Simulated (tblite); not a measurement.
Compound: C5H11GaO2.
Atom-mapped SMILES: `[O:1]=[CH:2][C@@H:3]1[CH2:4][CH2:5][O+:6]([GaH3-:7])[CH2:8]1` (hydrogens: H9 on C2; H10 on C3; H11, H12 on C4; H13, H14 on C5; H15, H16, H17 on Ga7; H18, H19 on C8)
Bond orders are those of one Lewis drawing.

Computed with GFN2-xTB (tblite), gas phase: L-BFGS steps from a force-field or distance-geometry start until the largest atomic force falls under 0.01 eV/Å.

Step 13: E = -697.0752 eV
```
atom  x, y, z in Å  |  force x, y, z in eV/Å
O1     -2.1813   -0.3841    2.1272   -0.060   0.043   0.038
C2     -2.0829    0.4565    1.2855   -0.014  -0.006  -0.013
C3     -1.4806    0.2385   -0.0903   -0.007  -0.014   0.007
C4     -1.0641   -1.2215   -0.3024    0.000  -0.004   0.009
C5      0.3929   -1.1789   -0.7548    0.009   0.039  -0.006
O6      0.8479    0.1773   -0.6410    0.039   0.029   0.068
Ga7     2.8077    0.5223    0.0374   -0.026  -0.002   0.041
C8     -0.1788    1.0561   -0.1945   -0.047  -0.013  -0.022
H9     -2.4120    1.4993    1.4536    0.012  -0.026   0.011
H10    -2.2093    0.5688   -0.8362    0.050   0.004   0.016
H11    -1.6947   -1.7189   -1.0373    0.006   0.031   0.006
H12    -1.1646   -1.7504    0.6474    0.018  -0.010   0.004
H13     1.0405   -1.7982   -0.1252   -0.029  -0.054  -0.079
H14     0.5161   -1.4773   -1.8029   -0.025  -0.009   0.042
H15     3.0933    1.7656   -0.8418    0.001   0.002   0.047
H16     2.4915    0.7506    1.5523    0.021  -0.007  -0.073
H17     3.4252   -0.8486   -0.3634   -0.010   0.070  -0.009
H18     0.1085    1.4679    0.7861    0.026  -0.015  -0.091
H19    -0.2652    1.8843   -0.9073    0.037  -0.057   0.004
```

Step 14: E = -697.0771 eV
```
atom  x, y, z in Å  |  force x, y, z in eV/Å
O1     -2.1886   -0.3821    2.1289   -0.057   0.043   0.034
C2     -2.0843    0.4572    1.2867   -0.004  -0.021  -0.005
C3     -1.4796    0.2390   -0.0867    0.003  -0.056  -0.024
C4     -1.0644   -1.2222   -0.3019    0.019  -0.003   0.002
C5      0.3936   -1.1804   -0.7565   -0.030   0.024   0.005
O6      0.8488    0.1746   -0.6362    0.080   0.022   0.057
Ga7     2.8109    0.5244    0.0392   -0.050  -0.001   0.012
C8     -0.1777    1.0558   -0.1949   -0.049  -0.036  -0.022
H9     -2.4122    1.5004    1.4491    0.002  -0.002   0.036
H10    -2.2112    0.5707   -0.8291    0.055   0.000  -0.007
H11    -1.6969   -1.7187   -1.0369    0.021   0.043   0.027
H12    -1.1614   -1.7528    0.6480    0.008   0.004  -0.016
H13     1.0392   -1.8045   -0.1281   -0.036  -0.029  -0.099
H14     0.5175   -1.4751   -1.8064   -0.039  -0.002   0.068
H15     3.0932    1.7687   -0.8375    0.004   0.009   0.039
H16     2.4908    0.7506    1.5489    0.019  -0.001  -0.030
H17     3.4234   -0.8446   -0.3657    0.005   0.050  -0.013
H18     0.1112    1.4682    0.7846    0.020   0.011  -0.089
H19    -0.2621    1.8799   -0.9129    0.029  -0.054   0.022
```

Step 15: E = -697.0794 eV
```
atom  x, y, z in Å  |  force x, y, z in eV/Å
O1     -2.1984   -0.3788    2.1312   -0.048   0.031   0.028
C2     -2.0859    0.4581    1.2878    0.001  -0.031   0.015
C3     -1.4781    0.2386   -0.0827    0.011  -0.079  -0.042
C4     -1.0641   -1.2229   -0.3010    0.032  -0.002  -0.002
C5      0.3944   -1.1813   -0.7583   -0.059  -0.002   0.015
O6      0.8513    0.1717   -0.6294    0.096  -0.010   0.043
Ga7     2.8120    0.5265    0.0411   -0.056   0.006  -0.028
C8     -0.1768    1.0543   -0.1957   -0.022  -0.049  -0.019
H9     -2.4125    1.5017    1.4447   -0.006   0.026   0.053
H10    -2.2122    0.5728   -0.8206    0.048  -0.008  -0.043
H11    -1.6987   -1.7173   -1.0361    0.030   0.042   0.039
H12    -1.1574   -1.7557    0.6485   -0.004   0.015  -0.029
H13     1.0368   -1.8130   -0.1335   -0.029  -0.005  -0.103
H14     0.5180   -1.4722   -1.8095   -0.051   0.007   0.070
H15     3.0933    1.7727   -0.8313    0.003   0.015   0.029
H16     2.4906    0.7507    1.5443    0.012   0.006   0.033
H17     3.4217   -0.8384   -0.3687    0.020   0.024  -0.018
H18     0.1144    1.4688    0.7809    0.011   0.046  -0.064
H19    -0.2580    1.8730   -0.9194    0.012  -0.033   0.023
```

**Question.** Estimate the geometry and energy of step 16. (The exact step hangs on the optimiser's Hessian estimate; all steps are aligned on step 15, rigid shifts and turns removed.)

**Answer.** E = -697.0816 eV, largest force 0.093 eV/Å
```
atom  x, y, z in Å  |  force x, y, z in eV/Å
O1     -2.2093   -0.3750    2.1336   -0.035   0.010   0.021
C2     -2.0875    0.4592    1.2888   -0.002  -0.028   0.035
C3     -1.4762    0.2369   -0.0792    0.011  -0.062  -0.036
C4     -1.0630   -1.2237   -0.2998    0.029  -0.001   0.000
C5      0.3946   -1.1819   -0.7596   -0.061  -0.030   0.017
O6      0.8554    0.1682   -0.6214    0.072  -0.049   0.032
Ga7     2.8100    0.5285    0.0419   -0.039   0.016  -0.055
C8     -0.1758    1.0515   -0.1967    0.021  -0.043  -0.012
H9     -2.4130    1.5035    1.4413   -0.003   0.041   0.055
H10    -2.2121    0.5749   -0.8126    0.037  -0.019  -0.080
H11    -1.6998   -1.7148   -1.0346    0.027   0.024   0.034
H12    -1.1533   -1.7585    0.6487   -0.015   0.017  -0.025
H13     1.0335   -1.8221   -0.1409   -0.005   0.005  -0.085
H14     0.5172   -1.4686   -1.8114   -0.061   0.014   0.039
H15     3.0939    1.7771   -0.8243   -0.002   0.020   0.018
H16     2.4910    0.7510    1.5403    0.003   0.012   0.089
H17     3.4206   -0.8314   -0.3720    0.029   0.000  -0.024
H18     0.1176    1.4702    0.7759    0.002   0.077  -0.026
H19    -0.2538    1.8644   -0.9256   -0.007  -0.005   0.005
```

The energy changes by -0.0022 eV. The first-order estimate −F·Δx gives -0.0031 eV and the mean of the old and new forces, exact on a quadratic surface, -0.0022 eV. The step makes an angle of 68° with the force vector and moves no atom by more than 0.012 Å.

The cost below is that of the whole relaxation. Time: 1.9 s of wall time. Hardware: Arm Neoverse N1, one thread, no GPU, on a shared host.
